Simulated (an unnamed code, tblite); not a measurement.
Removing and adding an electron: RuCp(CO)2(vinyl) (C₉H₈O₂Ru). The state is a singlet with charge 0. Geometry: PBE0-D4/def2-SVP. The unnamed code, gas phase; energy differences of separate SCF runs; the oxidised species was run as a doublet alone; the reduced species was run as a doublet alone.

```xyz
20

Ru    0.467    0.346   -0.137
C    -1.581   -0.099   -0.986
C    -1.149    1.173   -1.496
C    -1.000    2.057   -0.402
C    -1.341    1.342    0.797
C    -1.716    0.024    0.423
H    -1.807   -0.986   -1.575
H    -0.977    1.416   -2.544
H    -0.694    3.101   -0.457
H    -1.354    1.749    1.807
H    -2.008   -0.773    1.103
C     1.883    1.241    0.657
O     2.741    1.817    1.157
C     1.606   -0.410   -1.387
O     2.288   -0.888   -2.176
C     0.875   -1.269    1.089
C     0.911   -2.561    0.749
H     0.997   -1.029    2.156
H     0.812   -2.910   -0.285
H     1.046   -3.342    1.508
```

In the def2 sets Ru takes a core potential; there is no spin–orbit coupling. The xTB rows come from tblite.

| level | −HOMO (eV) | vertical IE (eV) | −LUMO (eV) | vertical EA (eV) | HOMO–LUMO gap (eV) | IE − EA (eV) | remarks |
| --- | --- | --- | --- | --- | --- | --- | --- |
| GFN2-xTB | 10.04 | 12.70 | 7.13 | 4.31 | 2.90 | 8.39 | – |
| PBE-D4/def2-TZVP | 5.45 | 7.93 | 1.79 | -0.49 | 3.66 | 8.42 | HOMO above zero (-1 doublet) |
| r2SCAN-D4/def2-TZVP | 5.62 | 7.95 | 1.61 | -0.60 | 4.01 | 8.55 | HOMO above zero (-1 doublet) |

(1) Estimate the rows for GFN1-xTB, PBE0-D4/def2-TZVP.

Answers

(1) 
| level | −HOMO (eV) | vertical IE (eV) | −LUMO (eV) | vertical EA (eV) | HOMO–LUMO gap (eV) | IE − EA (eV) | remarks |
| --- | --- | --- | --- | --- | --- | --- | --- |
| GFN1-xTB | 11.36 | 13.86 | 8.11 | 5.46 | 3.24 | 8.40 | – |
| PBE0-D4/def2-TZVP | 6.52 | 8.08 | 0.78 | -0.65 | 5.74 | 8.73 | HOMO above zero (-1 doublet) |

Relaxing the oxidised species (PBE0-D4/def2-SVP) changes its energy by -0.31 eV at PBE0-D4/def2-TZVP, so the adiabatic ionisation energy to this nearest minimum is 7.77 eV. At PBE-D4/def2-TZVP it is 7.69 eV.     A HOMO above zero means that the electron is unbound at that level or that self-interaction error raises the level; the energy of removing that electron tells which. Raw xTB energy differences between charge states are shifted by several eV; the methods need an empirical correction for them. Sets without diffuse functions give affinities that are too small. A negative affinity means that the extra electron isn't bound; its size then hangs on the basis.

Wall time of the runs with 20 atoms in the input: PBE-D4/def2-TZVP single point in the unnamed code (3 runs), 11 to 32 s each on 4 threads; r2SCAN-D4/def2-TZVP single point in the unnamed code (3 runs), 20 to 58 s each on 4 threads; PBE0-D4/def2-TZVP single point in the unnamed code (4 runs), 33 s to 2 min each on 4 threads. They ran on Arm Neoverse V1. Each time covers all that its run computed. The hosts were shared, so the times are rough. The unnamed code was a development build.
